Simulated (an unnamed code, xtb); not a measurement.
One start, two levels: Ga2(CH3)2, start arrangement: linear.

```xyz
10

Ga    -0.3770    -0.7992    -0.8412
Ga     0.3770     0.7992     0.8412
C     -0.9889    -2.0962    -2.2064
H     -1.1555    -1.5786    -3.1511
H     -0.2292    -2.8657    -2.3434
H     -1.9191    -2.5591    -1.8773
C      0.9889     2.0962     2.2064
H      1.1555     1.5786     3.1511
H      1.9191     2.5591     1.8773
H      0.2292     2.8657     2.3434
```
Charge 0, spin multiplicity 1.

With GFN2-xTB (xtb) the first stationary point (very flat minimum (lowest mode 4 cm⁻¹; its symmetry is not resolved)) lies 2.31 eV below the start; it ends as a complex of CH3Ga + CH3Ga (closest contact Ga1···Ga2 3.6 Å); point group D3d.

Q: What does PBE0-D3(BJ)/def2-TZVP, restricted (unnamed code) give from the same start?

A: A different structure: the first stationary point (minimum) lies 1.50 eV below the start; the network of the start is kept, and the end is three-dimensional, 9 bonds (2 C with 4 neighbours, 2 Ga with 2 neighbours), SMILES [CH3][Ga][Ga][CH3]; point group C2h.
Distances (Å): Ga1–Ga2 2.612, Ga1–C3 2.007, Ga2–C7 2.007, C3–H4 1.095, C3–H5 1.094, C3–H6 1.092, C7–H8 1.095, C7–H9 1.092, C7–H10 1.094; angles (°): Ga2–Ga1–C3 122.2, Ga1–Ga2–C7 122.2, Ga1–C3–H4 110.4, Ga1–C3–H5 110.4, Ga1–C3–H6 111.4, H4–C3–H5 107.5, H4–C3–H6 108.5, H5–C3–H6 108.6, Ga2–C7–H8 110.4, Ga2–C7–H9 111.4, Ga2–C7–H10 110.4, H8–C7–H9 108.5, H8–C7–H10 107.5, H9–C7–H10 108.6. GFN2-xTB: Distances between the pieces and their soft modes are only loosely converged.
PBE0-D3(BJ): Another start of this set ends 0.122 eV lower at this level ([CH3][Ga]([CH3])[Ga]; C2). Bonds are judged by distance (1.2 times the sum of covalent radii, 1.32 for bridging hydrogen, 1.5 where pieces are held stiffly; atoms across a flat four-ring of two O, N, S or halogen bridges, and doubly bridged s-block atoms, are not joined).
